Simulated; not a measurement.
Ideal-gas functions of H$_{3}$InOS$_{2}$ (`[OH][In]([SH])[SH]`) at 500 K and 1 bar, from a frequency run at PBE0-D4/def2-TZVP.

Molar mass 197.98 g/mol, point group Cs (symmetry number 1), electronic degeneracy 1, moments of inertia 142.169, 295.11, 437.279 u Å². Harmonic wavenumbers (cm⁻¹, unscaled): 76, 113, 113, 184, 236, 279, 336, 377, 605, 662, 688, 813, 2705, 2712, 3890.

Use S(trans) = R[1.5 ln M + 2.5 ln T − 1.1517]; rotational temperatures θ = 24.2544 K / I; S(rot) = R[ln(√π/σ · √(T³/θAθBθC)) + 1.5]; for each mode x = 1.438777 ν̃/T, S = R[x/(eˣ − 1) − ln(1 − e⁻ˣ)] and H = RT x/(eˣ − 1); 1 cm⁻¹ = 0.0119627 kJ/mol; R = 8.31446 J/(mol·K).

Problem. By hand: the entropy, in J/(mol·K).

Solution. Translation 185.6. Rotation: θ = 0.1706, 0.0822, 0.0555 K, giving 124.5. Vibration, mode by mode: 20.97, 17.69, 17.69, 13.70, 11.69, 10.36, 8.91, 8.03, 4.68, 4.11, 3.87, 2.92, 0.03, 0.03, 0.00, in all 124.7. Electronic 0.0. Sum 434.8 J/(mol·K).

Problem. By hand: H − E and G − E in kJ/mol, counted from the electronic energy.

Solution. Zero-point energy ½ × 13789 × 0.0119627 = 82.5; thermal vibration 29.6; translation, rotation and pV give 4 RT = 16.6. H − E = 128.7 kJ/mol, and G − E = 128.7 − 500 × 434.8/1000 = -88.7 kJ/mol.

Vibration gives 29 % of the entropy, 56.4 J/(mol·K) of it from the modes under 150 cm⁻¹: soft modes count most, and the harmonic formula is weakest for them. The sum counts one conformer and one mirror image; others add a mixing term.

Wall-clock times of runs on this molecule (7 atoms): PBE0-D4/def2-TZVP relaxation, 27 s; PBE0-D4/def2-TZVP vibrational analysis, 95 s. They ran on 4 threads (processor not recorded). The program was a development build.
